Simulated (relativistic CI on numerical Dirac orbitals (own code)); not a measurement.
Calculated at this level of theory: Dirac-Coulomb-Breit CI, orbitals from a KLI potential per configuration, QED by a radiative potential, unscaled Slater integrals (own radial code, finite nucleus).

Configuration list (outside the closed core [Ne]): 3s2.3p6.3d, 3s2.3p5.3d2, 3s.3p6.3d2, 3s2.3p6.4s, 3s2.3p6.4p, 3s2.3p6.4d, 3s2.3p5.3d.4s, 3s2.3p6.4f, 3s2.3p5.3d.4p, 3s2.3p5.3d.4d, 3s2.3p5.3d.4f, 3s.3p6.3d.4s, 3s2.3p6.5s, 3s2.3p6.5p, 3s2.3p6.5d, 3s.3p6.3d.4p, 3s2.3p6.5f, 3s2.3p6.5g, 3p6.3d2.4p, 3s.3p6.3d.4d, 3s.3p6.4s2, 3p6.3d3, 3p5.3d4, 3p5.3d3.4s, 3p6.3d2.4s, 3p5.3d2.4s2. Double excitations out of closed p, d and f shells are left out; levels of such configurations are missing from the list, as are those of other unlisted configurations, and high levels can miss mixing partners. These lack a partner that the ground configuration has and come out too high: 3s2.3p5.3d.4p, 3s2.3p5.3d.4d, 3s2.3p5.3d.4f.

At this charge energies of transitions that change n are usually good to better than 1 %, and those within a shell (Δn = 0) to a few per cent.

Outline of the computed level scheme of Sg LXXXVIII. Lowest level of each configuration: 3s2.3p6.3d 2D_3/2 at 0.00 eV; 3s2.3p5.3d2 4D°_3/2 at 410.96 eV; 3s.3p6.3d2 4F_3/2 at 2942.20 eV.

Some strong electric-dipole decays among the lowest 45 levels: 3s.3p6.3d2 4P_1/2 → 3s2.3p5.3d2 2P°_3/2 (1.4e+14 s⁻¹); 3s2.3p5.3d2 2D°_3/2 → 3s2.3p6.3d 2D_3/2 (1.4e+14 s⁻¹); 3s.3p6.3d2 4F_5/2 → 3s2.3p5.3d2 2G°_7/2 (1.0e+14 s⁻¹); 3s2.3p5.3d2 2P°_3/2 → 3s2.3p6.3d 2D_5/2 (9.1e+13 s⁻¹); 3s2.3p5.3d2 2D°_5/2 → 3s2.3p6.3d 2D_5/2 (8.9e+13 s⁻¹); 3s2.3p5.3d2 2F°_7/2 → 3s2.3p6.3d 2D_5/2 (8.5e+13 s⁻¹); 3s2.3p5.3d2 2P°_1/2 → 3s2.3p6.3d 2D_3/2 (6.9e+13 s⁻¹); 3s.3p6.3d2 4F_3/2 → 3s2.3p5.3d2 4D°_3/2 (5.6e+13 s⁻¹).

LS names give the leading component of a level, which can be under half, so a name can repeat, a term be missing and a line seem to break the LS rules.

Run time: the calculation behind this took 1.9 s of wall time on one thread of Intel Xeon Platinum 8488C (Sapphire Rapids). The host was shared with other jobs.
